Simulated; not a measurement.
Reactions of C3H7GeN, SMILES `CC#[C][GeH2][NH2]`.

Calculated with an electronic-structure code (gas phase, PBE0-D4/def2-TZVP geometries, no zero-point term in ΔE). CCSD(T)/CBS adds triple-zeta CCSD(T) − MP2 to the extrapolated MP2 energy (def2 sets, frozen cores). This one scheme is used for every species. DFT in def2-TZVPP. For Ge outer-core shells are correlated without core-valence functions, which leaves a few kJ/mol of doubt a bond. Scalar relativity is left out up to krypton. One conformer a species, not always the lowest.

```json
{"reaction": "`CC#[C][GeH2][NH2]` + `[OH][Ge][Cl]` → `C[O][Ge][Cl]` + `C#[C][GeH2][NH2]`", "r2SCAN-D4 (kJ/mol)": "82", "CCSD(T)/CBS(def2) (kJ/mol)": "77"}
{"reaction": "`CC#[C][GeH2][NH2]` + `CO[Si](N)(O)O` → `[NH2][GeH2][Si](N)(O)O` + `CC#COC`", "r2SCAN-D4 (kJ/mol)": "222", "CCSD(T)/CBS(def2) (kJ/mol)": "238"}
{"reaction": "`CC#[C][GeH2][NH2]` + `N[SiH2]S` → `N[SiH2][S][GeH2][NH2]` + `C#CC`", "r2SCAN-D4 (kJ/mol)": "-49", "CCSD(T)/CBS(def2) (kJ/mol)": "-45"}
{"reaction": "`CC#[C][GeH2][NH2]` + `N[SiH](O)Cl` → `[NH2][GeH2][O][SiH](N)Cl` + `C#CC`", "r2SCAN-D4 (kJ/mol)": "-39", "CCSD(T)/CBS(def2) (kJ/mol)": "-39"}
{"reaction": "`CC#[C][GeH2][NH2]` + `BCOC` → `B[CH2][GeH2][NH2]` + `CC#COC`", "r2SCAN-D4 (kJ/mol)": "15", "CCSD(T)/CBS(def2) (kJ/mol)": "22"}
{"reaction": "`CC#[C][GeH2][NH2]` + fluoromethane → `[NH2][GeH2][CH2]F` + `C#CC`", "r2SCAN-D4 (kJ/mol)": "50", "CCSD(T)/CBS(def2) (kJ/mol)": "52"}
{"reaction": "`CC#[C][GeH2][NH2]` + `OBF` → `[NH2][GeH2][O]BF` + `C#CC`", "r2SCAN-D4 (kJ/mol)": "-23", "CCSD(T)/CBS(def2) (kJ/mol)": "-22"}
{"reaction": "`CC#[C][GeH2][NH2]` + `[OH][AlH][SH]` → `C[O][AlH][SH]` + `C#[C][GeH2][NH2]`", "r2SCAN-D4 (kJ/mol)": "87", "CCSD(T)/CBS(def2) (kJ/mol)": "84"}
{"reaction": "`CC#[C][GeH2][NH2]` + `CO[SiH](C)N` → `C[SiH](N)[GeH2][NH2]` + `CC#COC`", "r2SCAN-D4 (kJ/mol)": "205", "CCSD(T)/CBS(def2) (kJ/mol)": "221"}
{"reaction": "`CC#[C][GeH2][NH2]` + `[SH][GeH3]` → `CC#C[S][GeH3]` + `[NH2][GeH3]`", "r2SCAN-D4 (kJ/mol)": "53", "CCSD(T)/CBS(def2) (kJ/mol)": "64"}
```

Largest T1 diagnostic: 0.015, for `C[O][Ge][Cl]`.

Wall times of runs on species here (4 to 15 atoms): PBE0-D4/def2-TZVPP single point (25 runs), 0.55 to 7.5 s each on 2 to 4 threads, plus one NVIDIA H100 GPU for 6 of the runs; r2SCAN-D4/def2-TZVPP single point (25 runs), 1.4 to 7 s each on 2 to 4 threads, plus one NVIDIA H100 GPU for 6 of the runs; PBE0-D4/def2-TZVP relaxation (25 runs), 4.2 to 73 s each on 2 to 4 threads, plus one NVIDIA H100 GPU for 6 of the runs; PBE0-D4/def2-TZVP vibrational analysis (15 runs), 7.5 s to 2.5 min each on 2 to 4 threads. They ran on various AMD EPYC, Arm Neoverse and Intel Xeon processors (where recorded). Some hosts and some GPUs were shared, and the program was a development build.
